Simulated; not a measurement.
Yb IV, configuration [Xe] 4f13 (the NIST ground configuration).

All-electron calculation, Dirac Kohn-Sham, PBEsol, spin-unpolarised, spherical densities, point nucleus; open shells fill j = l - 1/2 first. Program: a radial shooting solver on a logarithmic mesh with Libxc functionals.

Energy parts (eV):
total: -382862.55
kinetic: 425411.44
electron-nucleus: -948784.21
Hartree: 148379.35
exchange-correlation: -7869.13

Orbitals (lengths in bohr, moments of r in powers of bohr; r(90%) holds 90 % of the orbital's charge):
| orbital | occ. | eigenvalue (eV) | r(90%) |
|---|---|---|---|
| 1s1/2 | 2 | -61178.32 | 0.0357 |
| 2s1/2 | 2 | -10387.13 | 0.129 |
| 2p1/2 | 2 | -9908.899 | 0.114 |
| 2p3/2 | 4 | -8862.449 | 0.124 |
| 3s1/2 | 2 | -2367.548 | 0.318 |
| 3p1/2 | 2 | -2156.635 | 0.310 |
| 3p3/2 | 4 | -1934.574 | 0.329 |
| 3d3/2 | 4 | -1575.680 | 0.302 |
| 3d5/2 | 6 | -1527.157 | 0.307 |
| 4s1/2 | 2 | -492.8173 | 0.701 |
| 4p1/2 | 2 | -407.5071 | 0.721 |
| 4p3/2 | 4 | -357.0514 | 0.768 |
| 4d3/2 | 4 | -216.7532 | 0.831 |
| 4d5/2 | 6 | -207.5472 | 0.848 |
| 5s1/2 | 2 | -85.6698 | 1.71 |
| 5p1/2 | 2 | -61.8866 | 1.93 |
| 5p3/2 | 4 | -55.2012 | 2.08 |
| 4f5/2 | 6 | -36.7332 | 1.24 |
| 4f7/2 | 7 | -35.3358 | 1.27 |

The highest occupied level is 4f7/2 at -35.336 eV. The density falls to 0.001 e/bohr^3 at r = 3.08 bohr.

Cost: the calculation behind this took 0.22 s of wall time on one thread (processor not recorded).
